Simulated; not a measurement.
All-electron atom: Am35+ in [Kr] 4d10 4f14.

Method: scalar-relativistic Kohn-Sham, PBE, spin-polarised, spherical densities, finite nucleus; Fermi nuclear charge, rms radius 5.9048 fm; computed with a radial shooting solver on a logarithmic mesh with Libxc functionals.

Energy parts (Ry):
total: -59539.8309
kinetic: 71074.3092
electron-nucleus: -146524.7057
Hartree: 16824.4454
exchange-correlation: -913.8798

Orbitals (lengths in bohr, moments of r in powers of bohr; r(90%) holds 90 % of the orbital's charge):
orbital  occ.  eigenvalue (Ry)  r(90%)
1s          2        -9300.645  0.0242
2s          2        -1827.334  0.0854
2p          6        -1516.471  0.0840
3s          2        -525.2421   0.207
3p          6        -439.4495   0.218
3d         10        -368.7329   0.205
4s          2        -192.6824   0.429
4p          6        -164.2629   0.465
4d         10        -137.0585   0.488
4f         14        -109.0121   0.485

The highest occupied level is 4f at -1483.2 eV. The density falls to 0.001 e/bohr^3 at r = 1.05 bohr. Summed over all electrons, <r^2> = 4.240 bohr^2, which gives a Langevin (diamagnetic) susceptibility term of -3.36 x 10^-6 cm^3/mol. The electron density at the nucleus is 8.734e+06 e/bohr^3 (large components only).

Run time: the run behind this took 0.22 s (wall time) on one thread (processor not recorded).
